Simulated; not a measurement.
Saddle point of C$_{2}$H$_{5}$AlCl$_{2}$, closed shell (AlHCl₂ ([Cl][AlH][Cl]) + C₂H₄ (C=C) → C₂H₅AlCl₂ ([CH3][CH2][Al]([Cl])[Cl]); bonds formed: Al1–C5, H2–C6; bonds broken: Al1–H2), PBE0-D4/def2-TZVP structure:

```
10
angstrom
Al -0.2054 -1.1098 0.3512
H 1.3445 -0.8163 -0.1493
Cl -1.1981 -2.3644 -1.0094
Cl -0.2629 -1.4507 2.4228
C -0.6333 0.8990 -0.0670
C 0.7180 0.7833 -0.4037
H -1.3761 0.8907 -0.8559
H -0.9041 1.3521 0.8793
H 1.0264 0.6811 -1.4380
H 1.4909 1.1351 0.2702
```

Energies are electronic, without zero-point energy. Barriers and step energies count from the start structure reached by relaxing down the imaginary mode; all methods use the PBE0-D4 structures, on which another method's saddle can fall below an end. Computed with an electronic-structure code (basis: def2-TZVPP, with def2-QZVPP for the basis limit); correlated methods freeze the cores. B3LYP uses VWN-RPA correlation. Extrapolation: Hartree–Fock as exp(−7.88 √X), correlation as X^−2.97.

| method | barrier (eV) | step energy (eV) |
| --- | --- | --- |
| SPW92 | 0.328 | -1.179 |
| PBE-D4 | 0.519 | -1.038 |
| BLYP-D4 | 0.706 | -0.891 |
| r2SCAN-D4 | 0.535 | -1.029 |
| B97M-V | 0.620 | -0.973 |
| PBE0-D4 | 0.587 | -1.090 |
| B3LYP-D4 | ? | -0.956 |
| r2SCAN0-D4 | ? | -1.075 |
| BHLYP-D4 | 0.825 | -0.991 |
| CAM-B3LYP-D4 | 0.754 | -1.026 |
| wB97X-V | ? | -1.045 |
| wB97M-V | 0.750 | -0.989 |
| B2PLYP | 0.745 | -1.021 |
| PBE-QIDH | 0.664 | -1.126 |
| RPA on PBE | 0.753 | -0.949 |
| HF | 1.077 | -0.894 |
| MP2 | 0.784 | -1.063 |
| CCSD | 0.840 | -1.004 |
| CCSD(T) | 0.791 | -0.982 |

(1) Fill in the withheld barriers. (An estimate is asked for; the value comes from the calculation.)

T1 diagnostic: at most 0.013. The start structure is not quite a true minimum (one mode of 50i cm⁻¹).

Results:

(1) The calculation gives: wB97X-V 0.732; r2SCAN0-D4 0.599; B3LYP-D4 0.736 eV. Each is the energy of the saddle less that of the start structure, by the same method.

For comparison, the barrier by CCSD(T) at an estimated basis limit (MP2 extrapolated from triple and quadruple zeta, plus CCSD(T) − MP2 in triple zeta) is 0.796 eV.

Labels in which every atom is bracketed show which atoms are joined, not bond orders.

For scale, one of the runs: CCSD(T)/def2-TZVPP, 258 basis functions, launched by `dft run in.yaml --threads 4 --pin off --events-out ev --progress --plain --max-ram 9574MiB`. Hardware: 4 CPU threads of an Intel Xeon Platinum 8488C, shared host. Wall time 87 s; peak host memory 5.5 GiB.
